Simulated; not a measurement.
All-electron atom: Fr II in [Xe] 4f14 5d8 6s2 6p6 7p2 (not the ground configuration).

Calculated with a radial shooting solver on a logarithmic mesh with Libxc functionals: scalar-relativistic Kohn-Sham, SCAN, spin-unpolarised, spherical densities, finite nucleus; meta-GGA in the generalised Kohn-Sham scheme; Fermi nuclear charge, rms radius 5.6951 fm.

Energy parts (hartree):
| part | energy |
|---|---|
| total | -24246.8803 |
| kinetic | 27894.4606 |
| electron-nucleus | -60794.4987 |
| Hartree | 9081.0108 |
| exchange-correlation | -427.8530 |

Orbitals (lengths in bohr, moments of r in powers of bohr):
| orbital | occ. | eigenvalue (hartree) | <r> | <r^4> |
|---|---|---|---|---|
| 1s | 2 | -3728.451 | 0.01480 | 2.626e-07 |
| 2s | 2 | -684.3280 | 0.06219 | 0.00003688 |
| 2p | 6 | -578.7169 | 0.05718 | 0.00003196 |
| 3s | 2 | -170.2485 | 0.1603 | 0.001307 |
| 3p | 6 | -140.3390 | 0.1634 | 0.001506 |
| 3d | 10 | -112.0276 | 0.1485 | 0.001162 |
| 4s | 2 | -42.35253 | 0.3499 | 0.02732 |
| 4p | 6 | -32.51914 | 0.3745 | 0.03714 |
| 4d | 10 | -21.80839 | 0.3910 | 0.04815 |
| 4f | 14 | -10.22647 | 0.3965 | 0.06349 |
| 5s | 2 | -9.34869 | 0.7466 | 0.5468 |
| 5p | 6 | -6.41769 | 0.8391 | 0.8991 |
| 5d | 8 | -3.13164 | 1.006 | 2.031 |
| 6s | 2 | -1.80103 | 1.655 | 13.28 |
| 6p | 6 | -1.07281 | 1.987 | 28.72 |
| 7p | 2 | -0.24112 | 5.122 | 1169 |

The highest occupied level is 7p at -6.561 eV. Summed over all electrons, <r^2> = 111.9 bohr^2, which gives a Langevin (diamagnetic) susceptibility term of -88.6 x 10^-6 cm^3/mol. The electron density at the nucleus is 4.457e+06 e/bohr^3 (large components only).

Cost: the calculation behind this took 0.26 s (wall time) on one thread (processor not recorded).
